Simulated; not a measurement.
Molecular dynamics of C$_{2}$H$_{5}$NSi

Input:

```yaml
crystal:
  periodic: [false, false, false]
  atoms:
    - { symbol: Si, position_ang: [-0.526565, 1.192025, 0.173736] }
    - { symbol: C, position_ang: [0.324613, -0.361941, -0.435323] }
    - { symbol: C, position_ang: [1.041229, -1.232554, 0.572119] }
    - { symbol: "N", position_ang: [-0.149503, -1.666142, 0.134761] }
    - { symbol: H, position_ang: [-1.882158, 1.315645, -0.414931] }
    - { symbol: H, position_ang: [-0.632961, 1.139144, 1.649811] }
    - { symbol: H, position_ang: [0.285708, 2.360075, -0.243128] }
    - { symbol: H, position_ang: [0.646872, -0.378527, -1.473798] }
    - { symbol: H, position_ang: [0.892766, -2.367727, 0.036742] }
magnetization:
  spin_polarized: true
basis:
  gaussian: { orbitals: def2-mTZVP }
hamiltonian:
  xc: b3lyp
  dispersion: d4
md:
  timestep: 0.5
  n_steps: 200
  ensemble: nve
  temperature: 100.0
  initial_velocities: maxwell_boltzmann
  seed: 7817
```

Run as:

```bash
$ dft run input.yaml --threads 2 --pin off --max-ram 3072MiB --backend cpu --events-out ev --progress --plain --runs-dir out
```

It starts at the highest image of a converged band. Of that band: Neighbouring images differ by up to 1.7 eV, so the band resolves the path poorly. A vibrational analysis at the climbing image gives one clearly imaginary mode, 1477i cm⁻¹: a first-order saddle point.

Output, in part (step lines, the closing report, with atoms numbered from 0):

```
md step     0: t =     0.00 fs  T =   100.0 K  F+E_penalty+E_count = -11519.56904956 eV  E_kin = 0.090482 eV  conserved = -11519.47856756 eV  (30 SCF iters)
md step     1: t =     0.50 fs  T =    98.7 K  F+E_penalty+E_count = -11519.56789689 eV  E_kin = 0.089344 eV  conserved = -11519.47855324 eV  (29 SCF iters)
md step     2: t =     1.00 fs  T =    94.9 K  F+E_penalty+E_count = -11519.56441571 eV  E_kin = 0.085900 eV  conserved = -11519.47851538 eV  (29 SCF iters)
md step     3: t =     1.50 fs  T =    89.2 K  F+E_penalty+E_count = -11519.55919450 eV  E_kin = 0.080731 eV  conserved = -11519.47846381 eV  (29 SCF iters)
md step     4: t =     2.00 fs  T =    82.5 K  F+E_penalty+E_count = -11519.55303552 eV  E_kin = 0.074623 eV  conserved = -11519.47841266 eV  (29 SCF iters)
md step     5: t =     2.50 fs  T =    75.5 K  F+E_penalty+E_count = -11519.54673423 eV  E_kin = 0.068359 eV  conserved = -11519.47837565 eV  (29 SCF iters)
md step     6: t =     3.00 fs  T =    69.1 K  F+E_penalty+E_count = -11519.54086814 eV  E_kin = 0.062508 eV  conserved = -11519.47836062 eV  (29 SCF iters)
md step     7: t =     3.50 fs  T =    63.3 K  F+E_penalty+E_count = -11519.53567584 eV  E_kin = 0.057309 eV  conserved = -11519.47836658 eV  (29 SCF iters)
[... lines left out ...]
Total energy: -11520.77015419 eV, -423.3804941080 hartree
Atom 0 at    -0.591222     1.185901     0.152721 Å, force     1.076603     0.211568     0.222608 eV/Å
Atom 1 at     0.442898    -0.275086    -0.345863 Å, force    -2.041593    -1.084256     0.494419 eV/Å
Atom 2 at     1.149145    -1.350763     0.475381 Å, force     0.329866    -0.649198     0.225526 eV/Å
Atom 3 at    -0.095058    -1.616727     0.213080 Å, force     0.561003     1.025819    -0.806880 eV/Å
Atom 4 at    -1.803366     1.145846    -0.671352 Å, force    -0.303361     0.242611    -0.111007 eV/Å
Atom 5 at    -0.911768     1.220473     1.603134 Å, force    -0.018071     0.009735    -0.133605 eV/Å
Atom 6 at     0.378573     2.256241    -0.240244 Å, force    -0.575204     0.346389     0.112789 eV/Å
Atom 7 at     0.592034    -0.262316    -1.414811 Å, force     0.724098    -0.226530    -0.327506 eV/Å
Atom 8 at    -0.595656    -2.434064    -0.138085 Å, force     0.246659     0.123862     0.323656 eV/Å
Dipole moment:    -0.543640    -0.071718    -0.351168 e Å
```

The steps, from the saved trajectory:

```
time (fs)  T (K)  potential energy less start (eV)  conserved less start (meV/atom)
      0.0    100                             0.000                             0.00
      3.0     69                             0.028                             0.02
      6.0     39                             0.056                             0.02
      9.0     22                             0.071                             0.02
     12.0     36                             0.058                             0.02
     15.0     66                             0.031                             0.01
     18.0     70                             0.028                             0.03
     21.0    100                             0.000                             0.03
     24.0    206                            -0.096                             0.06
     27.0    553                            -0.410                             0.05
     30.0   1086                            -0.893                            -0.13
     33.0   1225                            -1.019                            -0.10
     36.0   1209                            -1.004                            -0.08
     39.0   1161                            -0.960                             0.00
     42.0   1085                            -0.892                            -0.05
     45.0   1123                            -0.926                             0.00
     48.0   1362                            -1.143                            -0.15
     51.0   1110                            -0.915                            -0.13
     54.0    529                            -0.388                             0.02
     57.0    281                            -0.164                             0.05
     60.0    686                            -0.531                            -0.02
     63.0   1309                            -1.096                            -0.17
     66.0   1490                            -1.259                            -0.16
     69.0   1252                            -1.043                            -0.01
     72.0    995                            -0.811                            -0.05
     75.0    878                            -0.704                             0.00
     78.0    949                            -0.768                            -0.01
     81.0   1085                            -0.893                            -0.14
     84.0    969                            -0.787                            -0.04
     87.0    848                            -0.678                            -0.16
     90.0    480                            -0.344                             0.06
     93.0    434                            -0.302                             0.02
     96.0    857                            -0.685                            -0.04
     99.0   1398                            -1.176                            -0.17
```

The run went to its last step. The conserved energy stayed within 0.2 meV per atom of its start (net change -0.17 meV per atom), so the integration is sound. The system heated up, since it started high on the potential surface and ran downhill. A run of 0.1 ps of so small a system gives no equilibrium averages. The orbitals stay closed-shell, which can raise the energy where a bond breaks towards radicals; this wasn't checked here.

The step under study would form N4–H9 and break C3–H9. These pairs go: N4–H9 1.26 → 1.02 Å, C3–H9 1.26 → 2.14 Å. In the last frame they stand as after the step (other bonds may differ from the relaxed reactants and products). It ends as one piece, C2H5NSi. Pairs count as bonded within 1.25 times the sum of covalent radii (0.12 Å more for H–H).

Last frame:

```xyz
9
Properties=species:S:1:pos:R:3
Si -0.591 1.186 0.153
C 0.443 -0.275 -0.346
C 1.149 -1.351 0.475
N -0.095 -1.617 0.213
H -1.803 1.146 -0.671
H -0.912 1.220 1.603
H 0.379 2.256 -0.240
H 0.592 -0.262 -1.415
H -0.596 -2.434 -0.138
```

Time of the run: 11 min on 2 threads of Arm Neoverse V1, with other jobs on the host, peak memory 0.23 GiB.
